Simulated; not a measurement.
Values are calculated unless marked as measured or tabulated.
Be3+, 1 electrons, occupied as 1s0.75 2p0.25 (fractional occupations, a model configuration).

Level of theory: scalar-relativistic Kohn-Sham, PW91, spin-polarised, spherical densities, point nucleus; open shells are filled with parallel spins first (a radial shooting solver on a logarithmic mesh with Libxc functionals).

Energy parts (eV):
part                    energy
total                 -178.094
kinetic                178.036
electron-nucleus      -354.829
Hartree                 24.423
exchange-correlation   -25.724

Orbitals (lengths in bohr, moments of r in powers of bohr; <r^-3> diverges for s and p1/2; r(max) is where P^2 peaks):
orbital,occ.,eigenvalue (eV),<r>,<1/r>,<r^-3>,r(max)
1s up,0.75,-200.5588,0.3726,4.040,-,0.2465
2s up,0,-42.6945,1.598,0.9268,-,1.367
2p up,0.25,-40.7291,1.374,0.9191,2.164,1.084
3d up,0,-16.4158,2.959,0.3928,0.1084,2.613

The highest occupied level is 2p up at -40.729 eV. The configuration is held as typed, so some empty levels lie below it. Spin moment in Bohr magnetons: 1.

The run behind this took 0.09 s of wall time on one thread (processor not recorded).
